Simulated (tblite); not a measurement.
C6H6N (doublet state).
Atom-mapped SMILES: `[CH2:1]=[C:2]=[C:3]([C:4]#[N:5])[CH:6][CH3:7]` (hydrogens: H8, H9 on C1; H10 on C6; H11, H12, H13 on C7)

Structure optimised with GFN2-xTB, isolated species. This method treats the open shell by occupation alone, without spin polarisation.

Give the optimised bond lengths and angles.

```json
{"bond": "C1=C2", "length (bohr)": "2.431", "order": "double"}
{"bond": "C2=C3", "length (bohr)": "2.556", "order": "double"}
{"bond": "C3–C4", "length (bohr)": "2.692", "order": "single"}
{"bond": "C4≡N5", "length (bohr)": "2.164", "order": "triple"}
{"bond": "C3–C6", "length (bohr)": "2.628", "order": "single"}
{"bond": "C6–C7", "length (bohr)": "2.798", "order": "single"}
{"bond": "C1–H8, C1–H9", "length (bohr)": "2.047", "order": "single"}
{"bond": "C6–H10", "length (bohr)": "2.039", "order": "single"}
{"bond": "C7–H11, C7–H12, C7–H13", "length (bohr)": "2.061", "order": "single"}
```

Bonds in one row agree within 0.02 bohr and their mean is given. Orders are formal, as drawn. A selection of angles:
```json
{"angle": "C2–C1–H8", "degrees": "122.5"}
{"angle": "H8–C1–H9", "degrees": "115.0"}
{"angle": "C1–C2–C3", "degrees": "178.4"}
{"angle": "C2–C3–C4", "degrees": "115.4"}
{"angle": "C2–C3–C6", "degrees": "126.5"}
{"angle": "C4–C3–C6", "degrees": "118.1"}
{"angle": "C3–C4–N5", "degrees": "179.6"}
{"angle": "C3–C6–C7", "degrees": "123.4"}
{"angle": "C3–C6–H10", "degrees": "118.4"}
{"angle": "C7–C6–H10", "degrees": "118.2"}
{"angle": "C6–C7–H11", "degrees": "111.2"}
{"angle": "C6–C7–H12", "degrees": "110.4"}
{"angle": "H11–C7–H12", "degrees": "109.0"}
{"angle": "H12–C7–H13", "degrees": "106.8"}
```

Dihedral angles: C2–C3–C6–C7 0° (synperiplanar).

C6 (carbon bonded to 2 C and H) is planar (angles 123.4°, 118.4° and 118.2°, sum 360.0°, 0.00 Å off the plane of its three neighbours). Of the pairs four or more bonds apart, C2···H11 is among the closest relative to their van der Waals radii: 2.60 Å, 90 % of the sum of Bondi's values. C3 (carbon bonded to 3 C) is planar (angles 126.5°, 118.1° and 115.4°, sum 360.0°, 0.00 Å off the plane of its three neighbours). The 7 heavy atoms lie in one plane (0.001 Å rms). C1 (carbon bonded to C and 2 H) is planar (angles 122.5°, 122.5° and 115.0°, sum 360.0°, 0.00 Å off the plane of its three neighbours). The C–C distances run from 1.286 Å (C1=C2, drawn double) to 1.481 Å (C6–C7, drawn single), a spread of 0.195 Å.

Point group: Cs (tolerance 0.08 Å). Its GFN2-xTB frequencies are all real (lowest 83 cm⁻¹).

One conformer stands for the species.

The numbers are calculated, not measured.

Wall time of the runs with 13 atoms in the input: GFN2-xTB harmonic vibrations run, 0.46 s; GFN2-xTB geometry optimisation, 0.88 s. They ran on one thread of Arm Neoverse N1. The times give a sense of scale, and aren't a controlled comparison. The hosts were shared, so the times are rough.
